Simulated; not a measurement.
A nudged elastic band was laid between two geometries of ClH3O3Sn + H2 (10 atoms, charge 0, multiplicity 1).

The calculation used RKS PBE-D4/def2-SVP.

```
movable images  : 9
climbing image  : yes
spring          : 5.0 eV/Å²
optimiser       : quadratic models (default)
start path      : through a guess of the saddle point
force threshold : 0.05 eV/Å
iteration limit : 60
end points      : relaxed
```

First end point:

```xyz
10
Properties=species:S:1:pos:R:3
Sn -0.037 -0.567 -0.096
Cl 0.333 -0.842 2.228
O 1.560 -1.243 -1.070
H 2.348 -1.123 -0.500
O -0.311 1.350 -0.569
H -1.208 1.622 -0.289
O -1.686 -1.531 -0.660
H -1.666 -2.438 -0.293
H 0.645 2.826 1.119
H 0.896 3.262 1.702
```

Last end point:

```xyz
10
Properties=species:S:1:pos:R:3
Sn 0.588 0.522 -0.126
Cl -0.710 0.767 3.164
O 1.660 -0.330 -1.588
H 1.560 -1.301 -1.523
O -0.982 1.396 -0.997
H -0.904 1.277 -1.965
O -0.221 -1.055 0.904
H -1.111 -1.230 0.534
H 1.532 1.521 0.884
H -0.539 -0.251 2.286
```

**Question.** Which bonds break or form, and what moves?

**Answer.** Bonds broken: Sn1–Cl2, H9–H10. Bonds formed: Sn1–H9, Cl2–H10. ClH3O3Sn + H2 becomes ClH + H4O3Sn.

**Question.** What energy profile does the band end with?

**Answer.** The forces met the threshold. The highest image is number 6 of 0 to 10, 138.3 kJ/mol above the first end and 109.6 kJ/mol above the last; the last end lies 28.7 kJ/mol above the first. A vibrational analysis at the climbing image gives one clearly imaginary mode, 858i cm⁻¹: a first-order saddle point. The orbitals stay closed-shell, which can raise the energy where a bond breaks towards radicals; this wasn't checked here.

```tsv
image	path coordinate (Å)	energy (kJ/mol)	Sn1–Cl2 (Å)	H9–H10 (Å)	Sn1–H9 (Å)
0	0.00	0.0	2.37	0.77	3.67
1	0.99	0.8	2.37	0.77	3.40
2	1.97	3.1	2.37	0.77	3.21
3	2.96	4.2	2.36	0.77	2.97
4	3.95	5.1	2.37	0.77	2.90
5	4.94	30.8	2.42	0.78	2.47
6	5.92	138.3	2.77	1.04	1.93
7	7.06	73.9	3.44	1.67	1.74
8	8.18	59.3	3.74	2.19	1.73
9	9.31	55.5	3.81	2.70	1.72
10	10.43	28.7	3.55	3.07	1.71
```

**Question.** What is the geometry of the highest image?

**Answer.** 
```xyz
10
Properties=species:S:1:pos:R:3:forces:R:3
Sn 0.205 0.253 -0.058 0.00 0.01 0.01
Cl -0.242 0.024 2.664 0.01 -0.01 0.00
O 1.942 -0.268 -0.897 0.00 0.00 0.00
H 1.819 -1.182 -1.228 0.00 0.00 0.00
O -0.878 1.717 -0.877 -0.01 0.00 0.00
H -1.681 1.293 -1.246 0.00 0.00 0.00
O -0.887 -1.411 -0.313 0.00 0.00 -0.01
H -1.215 -1.683 0.568 0.00 0.00 0.00
H 1.127 1.512 1.071 0.01 0.00 0.01
H 0.683 1.060 1.890 -0.01 0.01 -0.01
```

**Question.** What are the harmonic wavenumbers there?

**Answer.** 858i, 22, 109, 144, 152, 165, 207, 283, 294, 372, 412, 576, 591, 617, 857, 877, 912, 996, 1009, 1422, 1610, 3667, 3670, 3687 cm⁻¹.

Run time: 3.4 min on 4 threads of Intel(R) Xeon(R) Platinum 8259CL CPU @ 2.50GHz (Skylake/Cascade Lake), with other jobs on the host, peak memory 0.2 GiB.
